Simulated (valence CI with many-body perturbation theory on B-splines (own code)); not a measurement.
# From CI to CI+MBPT in Ds7+

Computed by relativistic CI+MBPT: three valence electrons over a frozen Dirac-Fock core [Rn] 5f14, a basis of 9 s, 9 p, 10 d, 8 f, 5 g, 3 h, 1 i functions for each j, with the one-electron correlation potential Σ1 (screened to all orders), the two-electron term Σ2, the three-electron term Σ3, Breit, model QED; selected single and double excitations, second order for the rest, scaled by the run's own slope (own B-spline code, finite nucleus).

No measured spectrum was set against this ion. As an estimate, terms of the open shell hold to 2 to 4 % of their energy, and close levels can change places; different configurations can be misplaced against each other by 1,000 to 8,000 cm⁻¹. Core correlation moves these levels by up to 17000 cm⁻¹, and in measured spectra 5 to 20 % of such shifts remained as error; rates that hang on mixing are uncertain with them. The list stops below the first excitations out of the core. The start configuration was taken from a lighter ion of the sequence.

Each rung adds one term. CI alone is the Dirac-Coulomb CI over the frozen core; QED comes last and gives the full result, which names the levels. Energies are above (6d3/2^3) J=3/2 on the same rung, in cm⁻¹. A blank means that the level has no clear partner on that rung.

Levels are named by their leading jj configuration (3d3/2^4 stands for four electrons in 3d with j = 3/2), which in mixed levels can hold well under half, so a name can repeat and another be missing. Letters in brackets count levels of one name in rising energy.

| Level | CI alone | + Σ1 | + Σ2 | + Σ3 | + Breit | Full |
| --- | --- | --- | --- | --- | --- | --- |
| (6d3/2^2 6d5/2) J=5/2 [a] | 20424 | 22732 | 22992 | 23001 | 22656 | 22727 |
| (6d3/2^2 6d5/2) J=3/2 | 25846 | 28065 | 28303 | 28371 | 28054 | 28130 |
| (6d3/2^2 6d5/2) J=7/2 | 28262 | 30826 | 31200 | 31188 | 30809 | 30889 |
| (6d3/2^2 6d5/2) J=1/2 | 29580 | 31891 | 32089 | 32164 | 31838 | 31923 |
| (6d3/2^2 6d5/2) J=9/2 | 29984 | 32412 | 32742 | 32732 | 32371 | 32446 |
| (6d3/2^2 6d5/2) J=5/2 [b] | 45971 | 48990 | 49395 | 49370 | 48953 | 49052 |
| (6d3/2 6d5/2^2) J=7/2 [a] | 49004 | 53582 | 54481 | 54473 | 53798 | 53946 |
| (6d3/2 6d5/2^2) J=9/2 | 52434 | 57209 | 57912 | 57929 | 57218 | 57369 |
| (6d3/2 6d5/2^2) J=3/2 [a] | 55330 | 59979 | 61213 | 61198 | 60536 | 60706 |
| (6d3/2 6d5/2^2) J=1/2 | 55694 | 60398 | 61526 | 61612 | 60949 | 61136 |
| (6d3/2 6d5/2^2) J=11/2 | 61253 | 66100 | 66691 | 66674 | 65960 | 66112 |
| (6d3/2 6d5/2^2) J=5/2 [a] | 62751 | 67186 | 67584 | 67512 | 66886 | 67035 |
| (6d3/2 6d5/2^2) J=5/2 [b] | 64099 | 68744 | 70054 | 70052 | 69420 | 69642 |
| (6d3/2 6d5/2^2) J=7/2 [b] | 67893 | 72651 | 73304 | 73283 | 72607 | 72779 |
| (6d3/2 6d5/2^2) J=3/2 [b] | 76311 |  | 84434 | 84509 | 83758 | 84005 |
| (6d5/2^3) J=9/2 | 79615 | 86696 | 88248 | 88243 | 87205 | 87447 |
| (6d3/2^2 7s) J=3/2 | 80593 |  | 86672 | 86807 | 87045 | 87961 |
| (6d3/2^2 7s) J=5/2 | 86464 | 88928 | 93000 | 93089 | 93290 | 94180 |
| (6d5/2^3) J=3/2 | 93731 | 99996 | 101390 | 101293 | 100405 | 100637 |

Q: How does the ionisation energy move along the ladder, and which term matters most?

A: CI alone 95.767, + Σ1 97.588, + Σ2 98.326, + Σ3 98.320, + Breit 98.274, + QED 98.297 eV. The largest step is Σ1, 1.821 eV.

Timing: the calculation behind this took 3 min of wall time on one thread of Intel Xeon at 2.3 GHz. The host was shared with other jobs.
